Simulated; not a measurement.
Geometry (Å), basis def2-SVPD:
```xyz
1

Y      0.00000     0.00000     0.00000
```

Output of a run of the program:

```
Functional definition: HF
integrals: 0.01 GiB planned
207 factors; integrals over basis functions are off by at most 1.2e-4 eV
mean field: 0.05 GiB planned
mean field evaluation 1: about -1023.4829 eV, gradient 4.7e0 eV
mean field evaluation 2: about -1023.4838 eV, gradient 4.6e0 eV
mean field evaluation 4: about -1023.7684 eV, gradient 3.2e-1 eV
mean field evaluation 8: about -1023.7678 eV, gradient 1.2e-2 eV
mean field evaluation 16: about -1023.7678 eV, gradient 8.9e-4 eV
mean field evaluation 32: about -1023.7680 eV, gradient 4.7e-5 eV
mean field evaluation 64: about -1023.7681 eV, gradient 6.1e-2 eV
mean field evaluation 96: about -1023.7676 eV, gradient 1.4e-5 eV
mean field evaluation 128: about -1023.7680 eV, gradient 2.0e-2 eV
mean field evaluation 160: about -1023.0965 eV, gradient 3.6e0 eV
mean field evaluation 192: about -1023.7676 eV, gradient 7.8e-7 eV
mean field evaluation 224: about -1023.5853 eV, gradient 3.1e0 eV
mean field evaluation 256: about -1022.6416 eV, gradient 1.6e0 eV
mean field evaluation 288: about -1021.3542 eV, gradient 2.1e-6 eV
mean field evaluation 320: about -1023.7680 eV, gradient 8.5e-4 eV
mean field evaluation 352: about -1023.7804 eV, gradient 1.3e-1 eV
mean field evaluation 384: about -1022.8018 eV, gradient 3.5e-1 eV
mean field evaluation 416: about -1021.3536 eV, gradient 7.1e-2 eV
mean field evaluation 448: about -1020.5780 eV, gradient 2.1e-3 eV
mean field evaluation 480: about -1020.5155 eV, gradient 7.9e-4 eV
mean field evaluation 512: about -1020.5780 eV, gradient 5.7e-3 eV
mean field evaluation 544: about -1023.7679 eV, gradient 1.5e-2 eV
mean field evaluation 576: about -1023.7678 eV, gradient 8.0e-3 eV
mean field evaluation 608: about -1022.7446 eV, gradient 1.6e0 eV
mean field evaluation 640: about -1022.7923 eV, gradient 1.3e-1 eV
mean field evaluation 672: about -1022.5933 eV, gradient 3.1e-2 eV
mean field evaluation 704: about -1022.8394 eV, gradient 6.3e-1 eV
mean field evaluation 736: about -1021.9944 eV, gradient 4.6e-1 eV
mean field evaluation 768: about -1020.5894 eV, gradient 1.9e0 eV
mean field evaluation 800: about -1020.5762 eV, gradient 7.5e-2 eV
mean field evaluation 832: about -1020.5155 eV, gradient 3.6e-3 eV
mean field evaluation 864: about -1020.5780 eV, gradient 1.8e-4 eV
mean field evaluation 896: about -1023.7679 eV, gradient 1.3e-2 eV
mean field evaluation 928: about -1022.7936 eV, gradient 9.4e-4 eV
mean field evaluation 960: about -1021.3513 eV, gradient 2.8e-1 eV
mean field evaluation 992: about -1020.5934 eV, gradient 1.1e0 eV
mean field evaluation 1024: about -1020.5645 eV, gradient 4.7e-1 eV
mean field evaluation 1056: about -1020.5498 eV, gradient 1.3e-1 eV
mean field evaluation 1088: about -1023.6493 eV, gradient 1.6e0 eV
mean field evaluation 1120: about -1022.7882 eV, gradient 1.1e0 eV
mean field evaluation 1152: about -1022.7936 eV, gradient 9.2e-3 eV
mean field evaluation 1184: about -1022.7936 eV, gradient 8.2e-4 eV
mean field -1023.76795690 eV, -37.6227784814 hartree, gradient 2.2e-10 eV, S^2 2.002472; 25 other end points of the search recorded, 0 dependent functions left out
determinant -1023.76795690 eV, -37.6227784814 hartree, with singles and doubles -1023.88500044 eV, -37.6270797522 hartree
determinant -1023.76762726 eV, -37.6227663673 hartree, with singles and doubles -1023.88317537 eV, -37.6270126819 hartree
determinant -1022.79360786 eV, -37.5869718145 hartree, with singles and doubles -1022.88830485 eV, -37.5904518645 hartree
determinant -1022.59332905 eV, -37.5796117039 hartree, with singles and doubles -1022.81655356 eV, -37.5878150534 hartree
determinant -1022.00503821 eV, -37.5579924144 hartree, with singles and doubles -1022.41836230 eV, -37.5731817944 hartree
determinant -1021.35423723 eV, -37.5340759195 hartree, with singles and doubles -1021.44490235 eV, -37.5374078011 hartree
determinant -1020.57802275 eV, -37.5055505635 hartree, with singles and doubles -1020.67057777 eV, -37.5089518977 hartree
determinant -1020.51547837 eV, -37.5032520998 hartree, with singles and doubles -1020.69321521 eV, -37.5097838083 hartree
determinant -1020.38792737 eV, -37.4985646869 hartree, with singles and doubles -1020.55515004 eV, -37.5047100068 hartree
determinant -1023.76795690 eV, -37.6227784814 hartree, with singles and doubles -1023.89142235 eV, -37.6273157528 hartree
determinant -1023.76762726 eV, -37.6227663673 hartree, with singles and doubles -1023.89067390 eV, -37.6272882477 hartree
4 core orbitals not correlated
reference -1023.76795690 eV, -37.6227784814 hartree; 2, 0 occupied and 28, 30 virtual orbitals, 207 factors
second order -0.08198804 eV of doubles, -0.00000000 eV of singles
coupled cluster: 0.05 GiB planned
cycle   1  -0.12346540 eV  change    4.7e-8 eV  update   4.2e-6
cycle   2  -0.12346534 eV  change    5.4e-8 eV  update   3.3e-6
cycle   3  -0.12346539 eV  change   -4.5e-8 eV  update   2.3e-6
perturbative correction 0.00000000 eV, 0.0000000000 hartree
Total energy: -1023.89142229 eV, -37.6273157507 hartree
```

Question: Write an input that produces this run.

Answer: This is not unique; one that fits is 
Input:
```yaml
crystal:
  periodic: [false, false, false]
  atoms:
    - {symbol: Y, position_ang: [0.00000000, 0.00000000, 0.00000000]}
basis:
  gaussian:
    orbitals: def2-SVPD
total_charge: 1
magnetization: {spin_polarized: true, initial_magnetization: 2}
correlation: {method: ccsd_t, electrons: outside_noble_gas}
scf: {lower_state_search: full}
```
